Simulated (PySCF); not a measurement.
[Fe(NCS)4]-: Fe(III) (d5), charge -1. The structure is a PBE0-D3(BJ)/def2-SVP geometry optimised for multiplicity 6; coordination tetrahedral, point group C3v, metal–donor distances 1.91 Å.

Method (PySCF 2.14, density fitting): CASSCF(5,5) with orbitals averaged over all microstates of the shell, strongly contracted NEVPT2 on the averaged canonical orbitals; basis x2c-TZVPall on the metal, x2c-SVPall elsewhere; spin-free X2C; IEF-PCM dichloromethane; spin-orbit coupling by state interaction with the mean-field operator over all roots.

CASSCF energies above the lowest CASSCF root:

| state | CASSCF / cm⁻¹ |
| --- | --- |
| 6A1 | 0 |
| 4A2 (from 4T1) | 28174 |
| 4E (from 4T1) | 28187 |
| 4E (from 4T2) | 30720 |
| 4A1 (from 4T2) | 30721 |
| 4A1 | 31839 |
| 4E | 32043 |
| 4A1 (from 4T2) | 37944 |
| 4E (from 4T2) | 37944 |
| 2A1 (from 2T2) | 39395 |
| 2E (from 2T2) | 39421 |
| 4E | 39946 |
| 4E (from 4T1) | 40269 |
| 4A2 (from 4T1) | 40289 |
| 2A2 | 41943 |
| 2A2 (from 2T1) | 42634 |
| 2E (from 2T1) | 42645 |
| 2E (from 2T2) | 43561 |
| 2A1 (from 2T2) | 43574 |
| 2E | 44276 |
| 2A1 | 45387 |
| 2A1 (from 2T2) | 48178 |

How does dynamic correlation (SC-NEVPT2) move these states?


```csv
state,NEVPT2 / cm⁻¹,shift / cm⁻¹
6A1,0,0
4A2 (from 4T1),23668,-4506
4E (from 4T1),23696,-4491
4E (from 4T2),27462,-3259
4A1 (from 4T2),27463,-3258
4A1,29197,-2642
4E,29230,-2812
4A1 (from 4T2),32468,-5476
4E (from 4T2),32479,-5466
2A1 (from 2T2),32923,-6472
2E (from 2T2),32980,-6441
4E,35019,-4928
4E (from 4T1),36961,-3308
4A2 (from 4T1),36997,-3293
2A2,37134,-4809
2A2 (from 2T1),38206,-4428
2E (from 2T1),38229,-4416
2E (from 2T2),39282,-4278
2A1 (from 2T2),39315,-4259
2E,40387,-3889
2A1,42483,-2903
2A1 (from 2T2),42925,-5253
```

NEVPT2 on the d shell alone tends to put d–d bands too high for such charged or covalently bound ions. Gaps between spin states lean to high spin in this active space.

The PySCF run behind this (13 atoms in its input) needed 59 s on one thread of Arm Neoverse V2, with a peak memory of 0.87 GiB. The host was shared with other jobs, which can slow a run.
